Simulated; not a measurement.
`CO[SiH](C)[SeH]` + `C#C[SiH2]C[SiH3]` → `[SiH3]C[SiH2][SeH]` + `C#C[SiH](C)OC`  (redistribution)

Program: an electronic-structure code. Geometries: PBE0-D4/def2-TZVP. ΔE: electronic, gas phase. CCSD(T)/CBS is the MP2 limit (def2-TZVPP, def2-QZVPP) plus CCSD(T) − MP2 in def2-TZVPP, frozen cores. This one scheme is used for every species. DFT in def2-TZVPP. B3LYP here is the variant with VWN-RPA as its local correlation; programs differ in this. For Se outer-core shells are correlated without core-valence functions, which leaves a few kJ/mol of doubt a bond. Scalar relativity is left out up to krypton. Each species was taken in one conformer, which may not be the lowest.

| level | ΔE (kJ/mol) | difference from CCSD(T)/CBS |
| --- | --- | --- |
| PBE-D4 | 2.9 | 1.0 |
| r2SCAN-D4 | 2.9 | 1.0 |
| PBE0-D4 | 1.9 | 0.0 |
| B3LYP-D4 | 1.8 | -0.1 |
| ωB97X-V | 1.7 | -0.2 |
| ωB97M-V | 1.3 | -0.6 |
| B2PLYP | 3.2 | 1.3 |
| PBE | 4.4 | 2.5 |
| r2SCAN | 3.3 | 1.4 |
| PBE0 | 3.3 | 1.4 |
| B3LYP | 4.2 | 2.3 |
| HF/def2-TZVPP | 1.8 | -0.1 |
| MP2/def2-TZVPP | 1.5 | -0.4 |
| SCS-MP2/def2-TZVPP | 1.5 | -0.4 |
| CCSD/def2-TZVPP | 1.4 | -0.5 |
| CCSD(T)/def2-TZVPP | 1.5 | -0.4 |
| HF/def2-QZVPP | 2.0 | 0.1 |
| MP2/def2-QZVPP | 1.9 | 0.0 |
| SCS-MP2/def2-QZVPP | 1.8 | -0.1 |
| HF/CBS(def2) | 2.0 | 0.1 |
| MP2/CBS(def2) | 2.0 | 0.1 |
| CCSD/CBS(def2) | 1.8 | -0.1 |
| CCSD(T)/CBS | 1.9 | 0 |

Largest T1 diagnostic among the species: 0.012.

CCSD(T)/CBS has its own doubt, a few kJ/mol and more with outer-core shells, so smaller differences from it don't rank the levels.

Wall-clock times of runs on species here (12 to 14 atoms): PBE-D4/def2-TZVPP single point (4 runs), 1.8 to 3.1 s each on 2 to 4 threads, plus one NVIDIA H100 GPU for 2 of the runs; CCSD(T)/def2-QZVPP single point, 5.1 min on one NVIDIA H100 GPU, with 3 threads. They ran on various AMD EPYC, Arm Neoverse and Intel Xeon processors (where recorded). Some hosts and some GPUs were shared, so the times are rough. The program was a development build.
